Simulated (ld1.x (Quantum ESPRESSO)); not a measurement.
# Reading a pseudo-wave (U (Z = 92))

Columns: radius, all-electron u(r) and pseudo u(r) of the 6s shell (level -60.96 eV) of uranium in the configuration [Xe] 4f14 5d10 5f3 6s2 6p6 6d1 7s0 7p0; PBE, scalar-relativistic, TM scheme, ld1.x (Quantum ESPRESSO) 7.5.

```csv
r (bohr),all-electron,pseudo
0.210,-0.2975,-0.1160
0.420,0.3007,-0.2460
0.630,0.4535,-0.4029
0.840,-0.2068,-0.5907
1.050,-0.7576,-0.7856
1.260,-0.9840,-0.9258
1.470,-0.9759,-0.9468
1.680,-0.8513,-0.8470
1.890,-0.6895,-0.6894
2.100,-0.5325,-0.5325
2.310,-0.3982,-0.3982
2.520,-0.2909,-0.2909
2.730,-0.2089,-0.2089
2.940,-0.1480,-0.1480
3.150,-0.1039,-0.1039
3.360,-0.0723,-0.0723
3.570,-0.0500,-0.0500
3.780,-0.0344,-0.0344
3.990,-0.0235,-0.0235
4.200,-0.0160,-0.0160
4.410,-0.0109,-0.0109
4.620,-0.0074,-0.0074
4.830,-0.0050,-0.0050
5.040,-0.0033,-0.0033
5.250,-0.0022,-0.0022
5.460,-0.0015,-0.0015
```

(1) How many radial nodes do the two functions have?

(2) At about which radius was the pseudo-wave matched?

(3) Where does each function peak?

(4) Is the pseudo-wave norm-conserving?

Answers

(1) The all-electron 6s function has n − l − 1 = 5 (the table is too coarse to show those close to the nucleus); the pseudo-wave has 0, since the states of the same l below it are removed with the core.

(2) 2.00 bohr, where the columns begin to agree (steps of 0.21 bohr).

(3) Outermost all-electron maximum near 1.26 bohr, pseudo maximum near 1.47 bohr (to the table’s step).

(4) Yes: the TM scheme keeps the norm inside the radius equal to the all-electron one, which fixes the energy derivative of the logarithmic derivative at the level.

Run time: the run behind this took 2.5 s (wall time) on one thread (processor not recorded).
